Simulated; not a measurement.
The numbers below are computed, except where a source is named.
Np76+, 17 electrons, occupied as [Ne] 3s2 3p5 (the NIST ground configuration).

Code: a radial shooting solver on a logarithmic mesh with Libxc functionals. Model: Dirac Kohn-Sham, BLYP, spin-unpolarised, spherical densities, finite nucleus; open shells fill j = l - 1/2 first; Fermi nuclear charge, rms radius 5.7436 fm.

Energy parts (Ry):
part                        energy
total                  -43132.4675
kinetic                 55827.1532
electron-nucleus      -102269.6579
Hartree                  3790.8985
exchange-correlation     -480.8613

Orbitals (lengths in bohr, moments of r in powers of bohr; <r^-3> diverges for s and p1/2):
orbital	occ.	eigenvalue (Ry)	<r^-3>	small-component weight
1s1/2	2	-9230.450	-	1.31e-01
2s1/2	2	-2123.838	-	3.13e-02
2p1/2	2	-2073.050	-	3.14e-02
2p3/2	4	-1771.033	37540	2.66e-02
3s1/2	2	-840.2726	-	1.22e-02
3p1/2	2	-821.0627	-	1.21e-02
3p3/2	3	-740.1893	11010	1.08e-02

The highest occupied level is 3p3/2 at -10070.8 eV. The electron density at the nucleus is 6.723e+06 e/bohr^3. The density falls to 0.001 e/bohr^3 at r = 0.45 bohr. For comparison, the ionisation energy in NIST's Atomic Spectra Database is 10130 eV (theoretical). In exact Kohn-Sham theory the highest level is minus the ionisation energy; the functional's error, spin-orbit coupling or QED terms that a run lacks, the filling of open shells and the uncertainty of a tabulated value can all part the two. Summed over all electrons, <r^2> = 0.1785 bohr^2, which gives a Langevin (diamagnetic) susceptibility term of -0.141 x 10^-6 cm^3/mol.

Beside tabulated values, note that spin-unpolarised runs miss the spin-polarisation part of the exchange energy of open shells.

Cost: the calculation behind this took 0.06 s of wall time on one thread (processor not recorded).
